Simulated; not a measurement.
One change: `C[SiH2]C(N)F` becomes `NC(F)[SiH3]`.

PBE0-D4/def2-TZVP geometries, multiplicity 1. Each molecule was computed in one conformer, which needn't be the lowest.

```
                               property  `C[SiH2]C(N)F`
    HOMO–LUMO gap (PBE/def2-TZVPP) / eV            6.14
    LUMO energy (B3LYP/def2-TZVPP) / eV            0.29
     HOMO energy (PBE0/def2-TZVPP) / eV           -7.86
  HOMO energy (ωB97M-V/def2-TZVPP) / eV          -10.25
     LUMO energy (PBE0/def2-TZVPP) / eV            0.59
HOMO–LUMO gap (ωB97M-V/def2-TZVPP) / eV           12.29
```

(1) Give the same properties after the change, and the shifts. (An estimate is asked.)

Answers

(1) The program gave:
```
                               property  `NC(F)[SiH3]`  shift
    HOMO–LUMO gap (PBE/def2-TZVPP) / eV           6.22   0.08
    LUMO energy (B3LYP/def2-TZVPP) / eV           0.28  -0.01
     HOMO energy (PBE0/def2-TZVPP) / eV          -7.99  -0.13
  HOMO energy (ωB97M-V/def2-TZVPP) / eV         -10.38  -0.13
     LUMO energy (PBE0/def2-TZVPP) / eV           0.54  -0.05
HOMO–LUMO gap (ωB97M-V/def2-TZVPP) / eV          12.48   0.19
```

With PBE0 the HOMO falls by 0.13 eV and the LUMO falls by 0.05 eV, so the gap widens by about 0.08 eV. PBE moves the HOMO by -0.12 eV and ωB97M-V by -0.13 eV.

B3LYP here is the variant with VWN-RPA as its local correlation; programs differ in this.

Positive LUMOs are unbound, so they and the gaps depend on the basis.

Wall times of runs on species here (10 to 13 atoms): PBE0-D4/def2-TZVPP single point (2 runs), 3 to 4.2 s each on 2 to 4 threads; B97M-V/def2-TZVPP single point, 12 s on 2 threads; PBE0-D4/def2-TZVP relaxation (2 runs), 31 to 33 s each on 2 to 4 threads; PBE0-D4/def2-TZVP vibrational analysis, 2.5 min on 2 threads. They ran on Arm Neoverse V1 or Arm Neoverse V2. The hosts were shared, so the times are rough. The program was a development build.
